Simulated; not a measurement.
C₅H₁₄ClNO₂Ti, SMILES `CC[O][Ti]([Cl])([O]C)[N](C)C`. The species carries charge 0 and has multiplicity 1. Geometry: relaxed with PBE0-D4/def2-TZVP. It is one conformer, not always the lowest.

```xyz
24

C    -1.348   -2.889    0.210
C    -1.977   -1.694    0.892
O    -1.164   -0.561    0.818
Ti    0.412    0.204    0.544
Cl    1.570    0.142    2.473
O     1.416   -0.577   -0.684
C     2.216   -1.532   -1.298
N     0.132    1.984    0.059
C    -1.017    2.742    0.487
C     1.086    2.756   -0.695
H    -0.399   -3.147    0.685
H    -1.162   -2.676   -0.845
H    -2.009   -3.756    0.275
H    -2.167   -1.914    1.949
H    -2.943   -1.455    0.429
H     2.627   -1.133   -2.230
H     3.046   -1.812   -0.640
H     1.635   -2.431   -1.531
H    -1.716    2.106    1.033
H    -0.723    3.570    1.146
H    -1.549    3.171   -0.374
H     1.924    2.132   -1.010
H     0.623    3.184   -1.596
H     1.486    3.585   -0.097
```

Question: What is the dipole moment at ωB97M-V/def2-TZVPP? (Best estimate.)

Answer: The calculation gave: 3.39 D, with components (-1.46, -0.78, -2.96) D in this frame, pointing from negative to positive charge.

Question: And with PBE, r2SCAN, B3LYP? (Estimate.)

Answer: the program gave: PBE 3.40 D, r2SCAN 3.47 D, B3LYP 3.40 D.

Question: Give the Mulliken charges with ωB97M-V, B3LYP, r2SCAN in def2-TZVPP. (Estimate.)

Answer: the program gave:
```
atom  ωB97M-V  B3LYP  r2SCAN
  C1    -0.33  -0.24   -0.14
  C2    -0.03   0.03    0.11
  O3    -0.40  -0.45   -0.43
 Ti4     0.77   0.90    0.85
 Cl5    -0.27  -0.33   -0.33
  O6    -0.44  -0.49   -0.46
  C7    -0.19  -0.13   -0.01
  N8    -0.19  -0.20   -0.20
  C9    -0.24  -0.17   -0.05
 C10    -0.23  -0.17   -0.04
 H11     0.11   0.08    0.05
 H12     0.11   0.08    0.05
 H13     0.11   0.09    0.05
 H14     0.11   0.08    0.04
 H15     0.10   0.08    0.03
 H16     0.12   0.10    0.06
 H17     0.13   0.11    0.07
 H18     0.11   0.10    0.05
 H19     0.10   0.09    0.05
 H20     0.12   0.09    0.05
 H21     0.11   0.08    0.04
 H22     0.10   0.09    0.05
 H23     0.11   0.09    0.04
 H24     0.12   0.09    0.05
```

B3LYP here is the variant with VWN-RPA as its local correlation; programs differ in this.

Wall times of runs on this molecule (24 atoms): PBE0-D4/def2-TZVPP single point, 6 s; B97M-V/def2-TZVPP single point, 7.5 s; wB97M-V/def2-TZVPP single point, 9.5 s; PBE0-D4/def2-TZVP relaxation, 3 min. They ran on one NVIDIA H100 GPU, with 4 threads (processor not recorded). Some GPUs were shared, so the times are rough. The program was a development build.
